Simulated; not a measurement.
C2HBF, SMILES `C#C[B-]F` (charge -1, multiplicity 3).

Cartesian coordinates (Å):
SMILES: C#C[B-]F
```xyz
5

C      1.2688    -0.3110    -0.8251
C      0.0954    -0.1562    -0.3774
B     -1.2581    -0.1878     0.1290
F     -2.3636     0.5674    -0.1933
H      2.2575     0.0876    -0.6386
```
Charge -1, spin multiplicity 3.

Task: Give the CASSCF energy (for a triplet in this active space, equal to the ROHF energy) and the corrected energy for frozen-core SC-NEVPT2@CASSCF(2e,2o)/aug-cc-pVTZ // B3LYP-D3(BJ)/def2-TZVPD.

Result: 
| Item | Value |
|---|---|
| CASSCF energy | -200.4278 Ha |
| corrected energy | -201.0862 Ha |
